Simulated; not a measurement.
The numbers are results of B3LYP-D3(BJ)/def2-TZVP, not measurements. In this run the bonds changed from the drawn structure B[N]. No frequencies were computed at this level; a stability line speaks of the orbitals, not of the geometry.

Input:
```yaml
crystal:
  periodic: [false, false, false]
  atoms:
    - { symbol: B, position_ang: [-0.128939, 0.023012, 0.018767] }
    - { symbol: N, position_ang: [1.397428, -0.095265, 0.082815] }
    - { symbol: H, position_ang: [-0.707492, -0.960685, 0.362411] }
    - { symbol: H, position_ang: [-0.560997, 1.032937, 0.481829] }
basis:
  gaussian: { orbitals: def2-tzvp }
hamiltonian:
  xc: b3lyp
  dispersion: d3bj
relax:
  max_steps: 150
```

Output:

```
[...]
relax step   2: F+E_penalty+E_count = -2196.30620575 eV  Δ(F+E_penalty+E_count) = -9.935e-1 eV  max|allowed force component| = 4.060e0 eV/Å  Δτ_max = 0.1993 Å  (36 SCF iters, accepted)
these checks for a lower state are left out or cut short: starts, cluster_reference, orbital_swaps, neighbouring_geometries, increment
412 factors; their error is unknown
mean field -2196.47794048 eV, -80.7190754862 hartree, gradient 2.3e-5 eV, S^2 0.000000; 0 other end points of the search recorded, 0 dependent functions left out
reference -2196.47813881 eV, -80.7190827750 hartree; 7, 7 occupied and 67, 67 virtual orbitals, 412 factors
relax step   3: F+E_penalty+E_count = -2196.53686981 eV  Δ(F+E_penalty+E_count) = -2.307e-1 eV  max|allowed force component| = 1.268e0 eV/Å  Δτ_max = 0.0518 Å  (30 SCF iters, accepted)
these checks for a lower state are left out or cut short: starts, cluster_reference, orbital_swaps, neighbouring_geometries, increment
412 factors; their error is unknown
mean field evaluation 32: about -2196.5003 eV, gradient 1.9e-1 eV
mean field -2196.50038134 eV, -80.7199001729 hartree, gradient 2.1e-5 eV, S^2 0.000000; 0 other end points of the search recorded, 0 dependent functions left out
reference -2196.50057890 eV, -80.7199074328 hartree; 7, 7 occupied and 67, 67 virtual orbitals, 412 factors
relax step   4: F+E_penalty+E_count = -2196.55941741 eV  Δ(F+E_penalty+E_count) = -2.255e-2 eV  max|allowed force component| = 2.604e-1 eV/Å  Δτ_max = 0.0316 Å  (31 SCF iters, accepted)
these checks for a lower state are left out or cut short: starts, cluster_reference, orbital_swaps, neighbouring_geometries, increment
412 factors; their error is unknown
mean field -2196.50149387 eV, -80.7199410576 hartree, gradient 2.1e-5 eV, S^2 0.000000; 0 other end points of the search recorded, 0 dependent functions left out
reference -2196.50169125 eV, -80.7199483110 hartree; 7, 7 occupied and 67, 67 virtual orbitals, 412 factors
relax step   5: F+E_penalty+E_count = -2196.56053844 eV  Δ(F+E_penalty+E_count) = -1.121e-3 eV  max|allowed force component| = 1.607e-1 eV/Å  Δτ_max = 0.0043 Å  (31 SCF iters, accepted)
these checks for a lower state are left out or cut short: starts, cluster_reference, orbital_swaps, neighbouring_geometries, increment
412 factors; their error is unknown
mean field -2196.50213539 eV, -80.7199646329 hartree, gradient 2.1e-5 eV, S^2 0.000000; 0 other end points of the search recorded, 0 dependent functions left out
reference -2196.50233258 eV, -80.7199718797 hartree; 7, 7 occupied and 67, 67 virtual orbitals, 412 factors
relax step   6: F+E_penalty+E_count = -2196.56118512 eV  Δ(F+E_penalty+E_count) = -6.467e-4 eV  max|allowed force component| = 7.961e-2 eV/Å  Δτ_max = 0.0072 Å  (32 SCF iters, accepted)
these checks for a lower state are left out or cut short: starts, cluster_reference, orbital_swaps, neighbouring_geometries, increment
412 factors; their error is unknown
mean field -2196.50242805 eV, -80.7199753880 hartree, gradient 2.1e-5 eV, S^2 0.000000; 0 other end points of the search recorded, 0 dependent functions left out
reference -2196.50262527 eV, -80.7199826357 hartree; 7, 7 occupied and 67, 67 virtual orbitals, 412 factors
relax step   7: F+E_penalty+E_count = -2196.56147896 eV  Δ(F+E_penalty+E_count) = -2.938e-4 eV  max|allowed force component| = 3.338e-2 eV/Å  Δτ_max = 0.0050 Å  (32 SCF iters, accepted)
these checks for a lower state are left out or cut short: starts, cluster_reference, orbital_swaps, neighbouring_geometries, increment
412 factors; their error is unknown
mean field evaluation 64: about -2196.5027 eV, gradient 2.1e-5 eV
mean field -2196.50270630 eV, -80.7199856134 hartree, gradient 2.1e-5 eV, S^2 0.000000; 0 other end points of the search recorded, 0 dependent functions left out
reference -2196.50290346 eV, -80.7199928590 hartree; 7, 7 occupied and 67, 67 virtual orbitals, 412 factors
relax step   8: F+E_penalty+E_count = -2196.56176280 eV  Δ(F+E_penalty+E_count) = -2.838e-4 eV  max|allowed force component| = 6.030e-2 eV/Å  Δτ_max = 0.0048 Å  (32 SCF iters, accepted)
these checks for a lower state are left out or cut short: starts, cluster_reference, orbital_swaps, neighbouring_geometries, increment
412 factors; their error is unknown
mean field -2196.50763705 eV, -80.7201668154 hartree, gradient 8.3e-6 eV, S^2 0.000000; 0 other end points of the search recorded, 0 dependent functions left out
reference -2196.50783430 eV, -80.7201740640 hartree; 7, 7 occupied and 67, 67 virtual orbitals, 412 factors
relax step   9: F+E_penalty+E_count = -2196.56672315 eV  Δ(F+E_penalty+E_count) = -4.960e-3 eV  max|allowed force component| = 3.341e-1 eV/Å  Δτ_max = 0.0423 Å  (31 SCF iters, accepted)
these checks for a lower state are left out or cut short: starts, cluster_reference, orbital_swaps, neighbouring_geometries, increment
412 factors; their error is unknown
mean field -2196.55771862 eV, -80.7220072790 hartree, gradient 2.1e-5 eV, S^2 0.000000; 0 other end points of the search recorded, 0 dependent functions left out
reference -2196.55791777 eV, -80.7220145975 hartree; 7, 7 occupied and 67, 67 virtual orbitals, 412 factors
relax step  10: F+E_penalty+E_count = -2196.61681517 eV  Δ(F+E_penalty+E_count) = -5.009e-2 eV  max|allowed force component| = 8.084e-1 eV/Å  Δτ_max = 0.0924 Å  (36 SCF iters, accepted)
these checks for a lower state are left out or cut short: starts, cluster_reference, orbital_swaps, neighbouring_geometries, increment
412 factors; their error is unknown
mean field -2196.91948063 eV, -80.7353017876 hartree, gradient 2.0e-5 eV, S^2 0.000000; 0 other end points of the search recorded, 0 dependent functions left out
reference -2196.91967906 eV, -80.7353090798 hartree; 7, 7 occupied and 67, 67 virtual orbitals, 412 factors
relax step  11: F+E_penalty+E_count = -2196.97839196 eV  Δ(F+E_penalty+E_count) = -3.616e-1 eV  max|allowed force component| = 3.794e0 eV/Å  Δτ_max = 0.1951 Å  (34 SCF iters, accepted)
these checks for a lower state are left out or cut short: starts, cluster_reference, orbital_swaps, neighbouring_geometries, increment
412 factors; their error is unknown
mean field -2197.75396124 eV, -80.7659683844 hartree, gradient 1.7e-5 eV, S^2 0.000000; 0 other end points of the search recorded, 0 dependent functions left out
reference -2197.75415722 eV, -80.7659755867 hartree; 7, 7 occupied and 67, 67 virtual orbitals, 412 factors
relax step  12: F+E_penalty+E_count = -2197.81112117 eV  Δ(F+E_penalty+E_count) = -8.327e-1 eV  max|allowed force component| = 5.177e0 eV/Å  Δτ_max = 0.1964 Å  (33 SCF iters, accepted)
these checks for a lower state are left out or cut short: starts, cluster_reference, orbital_swaps, neighbouring_geometries, increment
412 factors; their error is unknown
mean field evaluation 96: about -2197.9791 eV, gradient 9.7e0 eV
mean field -2198.33533874 eV, -80.7873336135 hartree, gradient 1.5e-5 eV, S^2 0.000000; 0 other end points of the search recorded, 0 dependent functions left out
reference -2198.33553375 eV, -80.7873407800 hartree; 7, 7 occupied and 67, 67 virtual orbitals, 412 factors
relax step  13: F+E_penalty+E_count = -2198.39464583 eV  Δ(F+E_penalty+E_count) = -5.835e-1 eV  max|allowed force component| = 3.130e0 eV/Å  Δτ_max = 0.0932 Å  (34 SCF iters, accepted)
these checks for a lower state are left out or cut short: starts, cluster_reference, orbital_swaps, neighbouring_geometries, increment
412 factors; their error is unknown
mean field -2198.40868886 eV, -80.7900291808 hartree, gradient 2.6e-5 eV, S^2 0.000000; 0 other end points of the search recorded, 0 dependent functions left out
reference -2198.40888229 eV, -80.7900362890 hartree; 7, 7 occupied and 67, 67 virtual orbitals, 412 factors
relax step  14: F+E_penalty+E_count = -2198.47312740 eV  Δ(F+E_penalty+E_count) = -7.848e-2 eV  max|allowed force component| = 6.203e0 eV/Å  Δτ_max = 0.1934 Å  (31 SCF iters, accepted)
these checks for a lower state are left out or cut short: starts, cluster_reference, orbital_swaps, neighbouring_geometries, increment
412 factors; their error is unknown
mean field -2199.15454052 eV, -80.8174387235 hartree, gradient 2.0e-5 eV, S^2 0.000000; 0 other end points of the search recorded, 0 dependent functions left out
reference -2199.15473754 eV, -80.8174459639 hartree; 7, 7 occupied and 67, 67 virtual orbitals, 412 factors
relax step  15: F+E_penalty+E_count = -2199.21969211 eV  Δ(F+E_penalty+E_count) = -7.466e-1 eV  max|allowed force component| = 1.531e0 eV/Å  Δτ_max = 0.2000 Å  (35 SCF iters, accepted)
these checks for a lower state are left out or cut short: starts, cluster_reference, orbital_swaps, neighbouring_geometries, increment
412 factors; their error is unknown
mean field -2199.40243293 eV, -80.8265486017 hartree, gradient 1.3e-5 eV, S^2 0.000000; 0 other end points of the search recorded, 0 dependent functions left out
reference -2199.40263175 eV, -80.8265559081 hartree; 7, 7 occupied and 67, 67 virtual orbitals, 412 factors
relax step  16: F+E_penalty+E_count = -2199.46711766 eV  Δ(F+E_penalty+E_count) = -2.474e-1 eV  max|allowed force component| = 1.449e0 eV/Å  Δτ_max = 0.1634 Å  (35 SCF iters, accepted)
these checks for a lower state are left out or cut short: starts, cluster_reference, orbital_swaps, neighbouring_geometries, increment
412 factors; their error is unknown
mean field evaluation 128: about -2199.4092 eV, gradient 8.5e0 eV
mean field -2199.61877275 eV, -80.8344989434 hartree, gradient 1.2e-5 eV, S^2 0.000000; 0 other end points of the search recorded, 0 dependent functions left out
reference -2199.61897126 eV, -80.8345062383 hartree; 7, 7 occupied and 67, 67 virtual orbitals, 412 factors
relax step  17: F+E_penalty+E_count = -2199.68310858 eV  Δ(F+E_penalty+E_count) = -2.160e-1 eV  max|allowed force component| = 8.724e-1 eV/Å  Δτ_max = 0.1374 Å  (29 SCF iters, accepted)
these checks for a lower state are left out or cut short: starts, cluster_reference, orbital_swaps, neighbouring_geometries, increment
412 factors; their error is unknown
mean field -2199.80580204 eV, -80.8413721430 hartree, gradient 2.1e-5 eV, S^2 0.000000; 0 other end points of the search recorded, 0 dependent functions left out
reference -2199.80599932 eV, -80.8413793930 hartree; 7, 7 occupied and 67, 67 virtual orbitals, 412 factors
relax step  18: F+E_penalty+E_count = -2199.86959182 eV  Δ(F+E_penalty+E_count) = -1.865e-1 eV  max|allowed force component| = 9.278e-1 eV/Å  Δτ_max = 0.2000 Å  (35 SCF iters, accepted)
these checks for a lower state are left out or cut short: starts, cluster_reference, orbital_swaps, neighbouring_geometries, increment
412 factors; their error is unknown
mean field -2199.78907038 eV, -80.8407572657 hartree, gradient 1.9e-5 eV, S^2 0.000000; 0 other end points of the search recorded, 0 dependent functions left out
reference -2199.78926519 eV, -80.8407644250 hartree; 7, 7 occupied and 67, 67 virtual orbitals, 412 factors
relax step  19: F+E_penalty+E_count = -2199.85310682 eV  Δ(F+E_penalty+E_count) = +1.649e-2 eV  max|allowed force component| = 3.048e0 eV/Å  Δτ_max = 0.1410 Å  (35 SCF iters, rejected (line search))
these checks for a lower state are left out or cut short: starts, cluster_reference, orbital_swaps, neighbouring_geometries, increment
412 factors; their error is unknown
mean field -2199.83578751 eV, -80.8424740888 hartree, gradient 8.9e-6 eV, S^2 0.000000; 0 other end points of the search recorded, 0 dependent functions left out
reference -2199.83598341 eV, -80.8424812878 hartree; 7, 7 occupied and 67, 67 virtual orbitals, 412 factors
relax step  20: F+E_penalty+E_count = -2199.89959720 eV  Δ(F+E_penalty+E_count) = -3.001e-2 eV  max|allowed force component| = 2.946e-1 eV/Å  Δτ_max = 0.0705 Å  (29 SCF iters, accepted)
these checks for a lower state are left out or cut short: starts, cluster_reference, orbital_swaps, neighbouring_geometries, increment
412 factors; their error is unknown
mean field evaluation 160: about -2199.8407 eV, gradient 2.3e-1 eV
mean field -2199.84075410 eV, -80.8426566077 hartree, gradient 2.0e-5 eV, S^2 0.000000; 0 other end points of the search recorded, 0 dependent functions left out
reference -2199.84095012 eV, -80.8426638113 hartree; 7, 7 occupied and 67, 67 virtual orbitals, 412 factors
relax step  21: F+E_penalty+E_count = -2199.90459142 eV  Δ(F+E_penalty+E_count) = -4.994e-3 eV  max|allowed force component| = 1.415e-2 eV/Å  Δτ_max = 0.0448 Å  (29 SCF iters, accepted)
these checks for a lower state are left out or cut short: starts, cluster_reference, orbital_swaps, neighbouring_geometries, increment
412 factors; their error is unknown
mean field -2199.84082498 eV, -80.8426592123 hartree, gradient 2.1e-5 eV, S^2 0.000000; 0 other end points of the search recorded, 0 dependent functions left out
reference -2199.84102106 eV, -80.8426664182 hartree; 7, 7 occupied and 67, 67 virtual orbitals, 412 factors
relax step  22: F+E_penalty+E_count = -2199.90466040 eV  Δ(F+E_penalty+E_count) = -6.897e-5 eV  max|allowed force component| = 2.244e-3 eV/Å  Δτ_max = 0.0057 Å  (29 SCF iters, accepted)
412 factors; their error is unknown
mean field evaluation 192: about -2199.8408 eV, gradient 2.5e-5 eV
mean field -2199.84082498 eV, -80.8426592123 hartree, gradient 2.1e-5 eV, S^2 0.000000; 1 other end points of the search recorded, 0 dependent functions left out
reference -2199.84102106 eV, -80.8426664182 hartree; 7, 7 occupied and 67, 67 virtual orbitals, 412 factors
Total energy: -2199.90485648 eV, -80.8450123265 hartree
Atom 0 at    -0.148220     0.550204     0.294200 Å, force    -0.000169    -0.000632     0.000076 eV/Å
Atom 1 at     0.169811    -0.634492     0.169401 Å, force     0.002244     0.000537     0.000862 eV/Å
Atom 2 at     0.427856    -1.587001     0.069929 Å, force    -0.001477    -0.000356    -0.000657 eV/Å
Atom 3 at    -0.449447     1.671288     0.412292 Å, force    -0.000597     0.000451    -0.000282 eV/Å
Dipole moment:     0.001956    -0.004420    -0.000184 e Å
```

Cost: around 17 core-seconds (rough).
